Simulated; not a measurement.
Reaction (formal exchange of groups at the Al–Al bond): `[CH3][Al]([CH3])[AlH][Cl]` + `C#C` → `C#[C][Al]([CH3])[CH3]` + `[AlH2][Cl]`

Gas-phase electronic energies from the program, PBE0-D4/def2-TZVP geometries. CCSD(T)/CBS is the MP2 limit (def2-TZVPP, def2-QZVPP) plus CCSD(T) − MP2 in def2-TZVPP, frozen cores. This one scheme is used for every species. DFT in def2-TZVPP. B3LYP here is the variant with VWN-RPA as its local correlation; programs differ in this. One conformer a species, not always the lowest.

`[CH3][Al]([CH3])[AlH][Cl]`:

```xyz
12

C    -1.497   -1.227   -0.135
Al   -0.033    0.067   -0.050
C    -0.118    1.730   -1.082
Al    2.044   -0.448    1.444
Cl    2.030   -2.321    2.444
H    -1.698   -1.515   -1.173
H    -1.310   -2.136    0.440
H    -2.424   -0.776    0.242
H     0.674    1.751   -1.840
H    -1.073    1.866   -1.596
H     0.053    2.604   -0.445
H     3.352    0.406    1.752
```

`C#C`:

Cartesian coordinates in Å:
```
C -0.189 -0.524 -0.219
C 0.189 0.524 0.219
H -0.525 -1.456 -0.610
H 0.525 1.456 0.610
```

`C#[C][Al]([CH3])[CH3]`:

Cartesian coordinates in Å:
```
C -1.078 2.787 -0.684
C -0.650 1.687 -0.413
Al 0.032 -0.053 0.021
C 1.711 -0.188 0.999
C -1.011 -1.594 -0.554
H -1.455 3.756 -0.923
H 2.446 -0.772 0.435
H 1.567 -0.713 1.949
H 2.152 0.787 1.218
H -1.099 -1.613 -1.646
H -2.033 -1.538 -0.167
H -0.581 -2.547 -0.236
```

`[AlH2][Cl]`:

Cartesian coordinates in Å:
```
Al 0.126 -0.088 0.044
Cl -1.527 1.064 -0.536
H 1.495 0.661 0.260
H -0.095 -1.636 0.231
```

```
             level  ΔE (kJ/mol)  difference from CCSD(T)/CBS
            PBE-D4        -51.4                         12.7
         r2SCAN-D4        -68.8                         -4.7
           PBE0-D4        -54.5                          9.6
          B3LYP-D4        -66.9                         -2.8
           ωB97M-V        -74.4                        -10.3
     HF/def2-TZVPP        -75.1                        -11.0
SCS-MP2/def2-TZVPP        -73.6                         -9.5
SCS-MP2/def2-QZVPP        -73.8                         -9.7
     MP2/CBS(def2)        -74.3                        -10.2
    CCSD/CBS(def2)        -64.3                         -0.2
       CCSD(T)/CBS        -64.1                            0
```

Largest T1 diagnostic among the species: 0.013.

From PBE to PBE0 (25 % exact exchange), in def2-TZVPP and without D4, ΔE moves by −3.3 kJ/mol.

CCSD(T)/CBS has its own doubt, a few kJ/mol and more with outer-core shells, so smaller differences from it don't rank the levels.

Wall times of runs on species here (4 to 12 atoms): B97M-V/def2-TZVPP single point (3 runs), 0.85 to 9 s each; PBE0-D4/def2-TZVPP single point (4 runs), 0.4 to 7.5 s each; r2SCAN-D4/def2-TZVPP single point (4 runs), 0.65 to 11 s each; wB97M-V/def2-TZVPP single point (4 runs), 1.1 to 26 s each; PBE0-D4/def2-TZVP relaxation (4 runs), 1.8 s to 2.4 min each; CCSD(T)/def2-TZVPP single point (4 runs), 0.85 s to 5.3 min each. They ran on 2 to 4 threads of Arm Neoverse N1 or Arm Neoverse V1 (where recorded). Some hosts were shared, and the program was a development build.
